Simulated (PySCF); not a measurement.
An element was calculated at PBE (PySCF 2.14, spin-free X2C, a double-zeta basis, no spin-orbit coupling), in the ground configurations that NIST lists.

```
first ionisation energy  : 4.159 eV
second ionisation energy : 14.524 eV
third ionisation energy  : 21.911 eV
```

Question: Which element is it?

Answer: Lawrencium (Lr, Z = 103), in cc-pVDZ-X2C. NIST lists 4.96 ± 0.05, 14.54 ± 0.04, 21.8 ± 0.04 eV for these ionisation energies.
